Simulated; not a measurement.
Minus the highest occupied eigenvalue as an estimate of the ionisation energy, U80+ to U91+. The LB94 potential has the -1/r tail that LDA and GGA lack but no energy functional. Calculated with a radial shooting solver on a logarithmic mesh with Libxc functionals: scalar-relativistic Kohn-Sham, LB94 model potential, spin-polarised, spherical densities, finite nucleus; open shells are filled with parallel spins first (spin-orbit coupling, left out, can overturn this in heavy ions); Fermi nuclear charge, rms radius 5.8571 fm.

species  configuration     HOMO  -e(HOMO) (eV)  <r> (bohr)  IE, NIST (eV)    kind
U80+          [Ne] 3s2       3s        12048.6       0.137          11990  theory
U81+          [Ne] 3s1    3s up        12226.4       0.137          12160  theory
U82+              [Ne]       2p          26236      0.0525          25260  theory
U83+      [He] 2s2 2p5  2p down          26674      0.0522          25680  theory
U84+      [He] 2s2 2p4  2p down          27109      0.0519          26150  theory
U85+      [He] 2s2 2p3    2p up          27649      0.0516          26590  theory
U86+      [He] 2s2 2p2    2p up          28098      0.0514          31060  theory
U87+      [He] 2s2 2p1    2p up          28544      0.0511          31640  theory
U88+          [He] 2s2       2s          32474      0.0553          32400  theory
U89+          [He] 2s1    2s up          32922      0.0552          32837  theory
U90+              [He]       1s         129958      0.0136         129570  theory
U91+               1s1    1s up         131879      0.0135       131816.2  theory

Reference values: NIST Atomic Spectra Database (exp. = measured, semi-emp. = semi-empirical, theory = theoretical value adopted there). Open shells are spherical and high-spin; term and fine-structure splittings are not resolved. Spin-orbit splitting is averaged out at the scalar-relativistic level.

Timing: 12 timed runs behind this needed 0.03 to 0.1 s of wall time each (median 0.08 s), on one thread (processor not recorded).
